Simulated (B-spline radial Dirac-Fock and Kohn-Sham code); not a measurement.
## Am: input and output of one calculation

ΔSCF core binding energies without Breit or QED terms, calculated with a radial finite-basis atomic code.

Input (task.json):

```json
{"items": [{"Z": 95, "q": 0, "cfg": [[1, 0, 2], [2, 0, 2], [2, 1, 6], [3, 0, 2], [3, 1, 6], [3, 2, 10], [4, 0, 2], [4, 1, 6], [4, 2, 10], [4, 3, 14], [5, 0, 2], [5, 1, 6], [5, 2, 10], [5, 3, 7], [6, 0, 2], [6, 1, 6], [7, 0, 2]], "A": 243, "rrms": 5.9048, "do": "settings", "holes": ["K", "L3", "M5"],
  "settings": [{"rel": "dirac", "method": "rpbe,pbe", "nuc": "fermi", "radius_factor": 1.0, "rmax": 45.0, "h": 0.5, "order": 8, "points": 10, "c_factor": 1.0, "maxit": 60, "damp": 0.2, "ndamp": 3, "tol": 1e-08}]}]}
```

Command: `python xray2_run.py task.json out`

Ground-state iterations:

```
iter   energy (Ha)        error
   1   -30477.31670998  6.91e+00
   2   -30485.34817445  1.28e+00
   3   -30474.04051512  1.19e+00
   4   -30483.33119256  1.29e+00
   5   -30445.69466364  1.79e+00
   6   -30494.33687428  2.11e-01
   7   -30475.98213874  9.20e-01
   8   -30495.00893673  4.23e-02
   9   -30495.04937840  1.75e-02
  10   -30495.05157650  7.12e-03
  11   -30495.05251220  4.46e-04
  12   -30495.05251531  4.24e-05
  13   -30495.05251534  3.90e-06
  14   -30495.05251534  5.56e-07
```

The ground state converged in 14 iterations, with total energy -30495.05252 Ha, virial ratio 1.80336 and highest orbital energy -2.03 eV. ΔSCF binding energies: K (1s) 125897.6 eV, L3 (2p3/2) 18520.5 eV, M5 (3d5/2) 3877.0 eV.
